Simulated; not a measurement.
Cm, configuration [Rn] 5f7 6d1.5 7s1.5 (fractional occupations, a model configuration). Calculated with a radial shooting solver on a logarithmic mesh with Libxc functionals: scalar-relativistic Kohn-Sham, PBE, spin-polarised, spherical densities, finite nucleus; open shells are filled with parallel spins first (spin-orbit coupling, left out, can overturn this in heavy ions); Fermi nuclear charge, rms radius 5.8153 fm.

Unscreened Slater integrals over Kohn-Sham orbitals (cm^-1). They are taken over the spin-up orbitals.

integral,value
"F0(6d,6d)",64053
"F2(6d,6d)",31917
"F4(6d,6d)",20584
"F0(6d,7s)",56502
"G2(6d,7s)",23149
"F0(6d,5f)",83069
"F2(6d,5f)",24051
"F4(6d,5f)",12274
"G1(6d,5f)",13602
"G3(6d,5f)",9902.5
"G5(6d,5f)",7377.2
"F0(6d,6p)",79710
"F2(6d,6p)",33695
"G1(6d,6p)",34457
"G3(6d,6p)",21336
"F0(7s,7s)",52283
"F0(7s,5f)",66554
"G3(7s,5f)",3600.8
"F0(7s,6p)",64728
"G1(7s,6p)",6059.6
"F0(5f,5f)",164630
"F2(5f,5f)",81081
"F4(5f,5f)",52691
"F6(5f,5f)",38594
"F0(5f,6p)",132460
"F2(5f,6p)",58852
"G2(5f,6p)",39437
"G4(5f,6p)",28933
"F0(6p,6p)",117930
"F2(6p,6p)",64252

Derived for the open shells (J is the average intra-shell exchange parameter used in DFT+U). 5f: F4/F2 = 0.650, F6/F2 = 0.476, J = (286 F2 + 195 F4 + 250 F6)/6435 = 6700 cm^-1. 6d: Racah B = F2/49 - 5 F4/441 = 418.0 cm^-1, C = 35 F4/441 = 1634 cm^-1, C/B = 3.91, F4/F2 = 0.645, J = (F2 + F4)/14 = 3750 cm^-1.

The calculation behind this took 0.35 s on one thread (processor not recorded).
